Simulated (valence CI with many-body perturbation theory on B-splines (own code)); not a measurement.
Results of a calculation; reference values are marked as such.
# From CI to CI+MBPT in Pa⁵⁷⁺

Level of theory: configuration interaction combined with many-body perturbation theory (CI+MBPT): six valence electrons over a frozen Dirac-Fock core [Ar] 3d10, radial functions for each j: 9 s, 9 p, 8 d, 6 f, 3 g, 1 h, with the one-electron correlation potential Σ1 (screened to all orders), the two-electron term Σ2, the three-electron term Σ3, Breit, model QED; selected single and double excitations, second order for the rest, scaled by the run's own slope (own B-spline code, finite nucleus).

The last digits are not significant, and no measured levels were compared; by estimate large intervals hold to a few tenths of a per cent, small ones and those within an open d or f shell to about a per cent. Among the levels kept, up to 620 cm⁻¹ of a level comes from second order outside the variational space, and about a tenth of that is noise between levels of different J, which matters for small intervals.

Each rung adds one term. CI alone is the Dirac-Coulomb CI over the frozen core; QED comes last and gives the full result, which names the levels. Energies are above (4s^2 4p1/2^2 4p3/2^2) J=2 on the same rung, in Ry.

Levels are named by their leading jj configuration (3d3/2^4 stands for four electrons in 3d with j = 3/2), which in mixed levels can hold well under half, so a name can repeat and another be missing. Letters in brackets count levels of one name in rising energy.

| Level | CI alone | Σ1 | Σ2 | Σ3 | Breit | QED | Full |
| --- | --- | --- | --- | --- | --- | --- | --- |
| (4s^2 4p1/2^2 4p3/2^2) J=0 | 0.888 | +0.0001 | -0.0084 | -0.0033 | +0.0071 | -0.0005 | 0.883 |
| (4s^2 4p1/2^2 4p3/2 4d3/2) J=2 | 15.988 | -0.0246 | -0.0208 | +0.0044 | -0.0340 | -0.0500 | 15.863 |
| (4s^2 4p1/2^2 4p3/2 4d3/2) J=0 | 16.278 | -0.0245 | -0.0229 | +0.0042 | -0.0235 | -0.0502 | 16.161 |
| (4s^2 4p1/2^2 4p3/2 4d3/2) J=1 | 16.368 | -0.0244 | -0.0289 | +0.0035 | -0.0326 | -0.0504 | 16.236 |
| (4s^2 4p1/2^2 4p3/2 4d3/2) J=3 | 16.408 | -0.0244 | -0.0231 | +0.0027 | -0.0425 | -0.0497 | 16.270 |
| (4s^2 4p1/2^2 4p3/2 4d5/2) J=4 | 20.568 | -0.0115 | -0.0244 | +0.0047 | -0.1204 | -0.0392 | 20.377 |
| (4s^2 4p1/2^2 4p3/2 4d5/2) J=2 | 20.987 | -0.0112 | -0.0431 | +0.0039 | -0.1145 | -0.0407 | 20.781 |
| (4s^2 4p1/2 4p3/2^3) J=1 | 21.151 | +0.0337 | +0.0349 | +0.0010 | -0.2235 | +0.0122 | 21.009 |
| (4s^2 4p1/2 4p3/2^3) J=2 | 21.588 | +0.0337 | +0.0280 | -0.0007 | -0.2292 | +0.0125 | 21.433 |
| (4s^2 4p1/2^2 4p3/2 4d5/2) J=3 | 22.045 | -0.0115 | -0.0838 | -0.0017 | -0.1178 | -0.0397 | 21.790 |
| (4s^2 4p1/2^2 4p3/2 4d5/2) J=1 | 22.419 | -0.0112 | -0.0706 | -0.0038 | -0.1064 | -0.0398 | 22.187 |
| (4s^2 4p1/2^2 4d3/2^2) J=2 | 32.294 | -0.0490 | -0.0458 | +0.0079 | -0.0679 | -0.1002 | 32.039 |
| (4s 4p1/2^2 4p3/2^3) J=2 | 32.353 | +0.0203 | +0.0054 | +0.0061 | -0.0721 | -0.1828 | 32.130 |
| (4s^2 4p1/2^2 4d3/2^2) J=0 | 33.217 | -0.0487 | -0.0564 | +0.0041 | -0.0561 | -0.1001 | 32.960 |
| (4s 4p1/2^2 4p3/2^3) J=1 | 33.626 | +0.0198 | -0.0259 | +0.0042 | -0.0808 | -0.1727 | 33.370 |
| (4s^2 4p1/2 4p3/2^2 4d3/2) J=2 [a] | 36.686 | +0.0091 | +0.0156 | +0.0080 | -0.2637 | -0.0370 | 36.418 |
| (4s^2 4p1/2 4p3/2^2 4d3/2) J=1 [a] | 36.698 | +0.0093 | +0.0121 | +0.0079 | -0.2582 | -0.0404 | 36.428 |
| (4s^2 4p1/2 4p3/2^2 4d3/2) J=0 | 36.762 | +0.0092 | +0.0138 | +0.0081 | -0.2628 | -0.0379 | 36.493 |
| (4s^2 4p1/2 4p3/2^2 4d3/2) J=3 [a] | 37.090 | +0.0093 | +0.0114 | +0.0063 | -0.2748 | -0.0367 | 36.805 |
| (4s^2 4p1/2^2 4d3/2 4d5/2) J=3 | 37.169 | -0.0347 | -0.0655 | +0.0073 | -0.1512 | -0.0878 | 36.837 |
| (4s^2 4p1/2^2 4d3/2 4d5/2) J=4 | 37.429 | -0.0320 | -0.0561 | +0.0065 | -0.1608 | -0.0828 | 37.104 |
| (4s^2 4p1/2 4p3/2^2 4d3/2) J=4 | 37.470 | +0.0091 | +0.0085 | +0.0039 | -0.2828 | -0.0366 | 37.172 |
| (4s^2 4p1/2^2 4d3/2 4d5/2) J=2 | 37.583 | -0.0347 | -0.0753 | +0.0061 | -0.1493 | -0.0883 | 37.242 |
| (4s^2 4p1/2^2 4d3/2 4d5/2) J=1 | 37.840 | -0.0356 | -0.0860 | +0.0055 | -0.1371 | -0.0905 | 37.496 |
| (4s^2 4p1/2 4p3/2^2 4d3/2) J=2 [b] | 38.035 | +0.0093 | -0.0020 | +0.0025 | -0.2639 | -0.0374 | 37.744 |
| (4s^2 4p1/2 4p3/2^2 4d3/2) J=3 [b] | 38.928 | +0.0094 | -0.0617 | -0.0008 | -0.2713 | -0.0369 | 38.567 |
| (4s^2 4p1/2^2 4p3/2 4f5/2) J=3 | 39.020 | -0.0173 | -0.0610 | -0.0169 | -0.1583 | -0.0541 | 38.712 |
| (4s^2 4p1/2 4p3/2^2 4d3/2) J=2 [c] | 39.079 | +0.0101 | -0.0736 | -0.0008 | -0.2579 | -0.0428 | 38.715 |
| (4s^2 4p1/2 4p3/2^2 4d3/2) J=1 [b] | 39.241 | +0.0106 | -0.0840 | -0.0010 | -0.2511 | -0.0481 | 38.867 |
| (4s^2 4p1/2^2 4p3/2 4f5/2) J=2 | 39.365 | -0.0170 | -0.0633 | -0.0198 | -0.1567 | -0.0530 | 39.055 |
| (4s^2 4p1/2^2 4p3/2 4f5/2) J=1 | 39.534 | -0.0162 | -0.0615 | -0.0209 | -0.1484 | -0.0516 | 39.236 |

The middle columns are the shifts that each term adds.

Q: How does the ionisation energy move along the ladder, and which term matters most?

A: CI alone 3641.2, + Σ1 3642.9, + Σ2 3643.6, + Σ3 3642.9, + Breit 3639.7, + QED 3639.2 eV. The largest step is Breit, -3.2 eV. NIST lists 3637 ± 6 eV (theoretical).

Cost: the calculation behind this took 14 min on one thread of Intel Xeon at 2.3 GHz. The host was shared, so the time is rough.
